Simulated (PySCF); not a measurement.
## Structure elucidation problem

The spectra below were simulated for a compound C6H6O2.

1H NMR (400 MHz, computed): δ 8.26 (m, 1H), 7.51 (m, 1H), 6.87 (m, 1H), 2.41 (s, 3H).

13C{1H} NMR (computed): δ 198.8 (C), 154.6 (CH), 149.0 (CH), 134.0 (C), 116.2 (CH), 30.5 (CH3).

Level of theory: B97-2/pcSseg-2 with gauge-including orbitals, PBE0-D3(BJ)/def2-TZVP geometry, in PySCF 2.14 (gas phase, one conformer, one averaged value for each set of equivalent atoms, relativity neglected).

Referencing at the same level of theory: 1H (31.64 ppm), 13C (185.38 ppm) vs TMS.

Question: Deduce the structure.

Answer: 
1. The formula gives 4 degrees of unsaturation (1 ring in the answer).
2. 6 carbon signals for 6 carbons: no two carbons are equivalent.
3. Carbon types of the structure: 2 × C, 3 × CH, 1 × CH3, which accounts for all hydrogens.
4. δC 198.8: ketone carbonyl carbon; the double bond to the heteroatom, with no lone-pair donor beside it, deshields it most.
5. δC 154.6, 149.0: aromatic CH next to the ring oxygen.
6. δC 134.0: substituted aromatic carbon.
7. δC 116.2: aromatic CH.
8. δC 30.5: methyl carbon α to a carbonyl; the adjacent C=O deshields it moderately.
9. δH 8.26, 7.51: hydrogen on an aromatic CH next to the ring oxygen.
10. δH 2.41: hydrogen on a methyl carbon α to a carbonyl; α to C=O.

These data were computed for SMILES CC(=O)c1ccoc1.

The shifts were computed for this structure.

Shifts are as computed. Against solution values, carbons near 30 ppm lie about +3 ppm off and those near 130 ppm about +7 ppm. Of 1211 compounds with measured shifts, 218 miss one by over three times the rms of a fit or turn the order of signals round; such compounds aren't used in these exercises. Multiplicities follow the n + 1 count of equivalent neighbours, as no J values were calculated; m marks all less simple cases, F and P coupling included.

Cost: the B97-2/pcSseg-2 NMR shielding run behind this (14 atoms in its input) took 83 s on one thread of Arm Neoverse V1, with a peak memory of 1.6 GiB. The host was shared with other jobs.
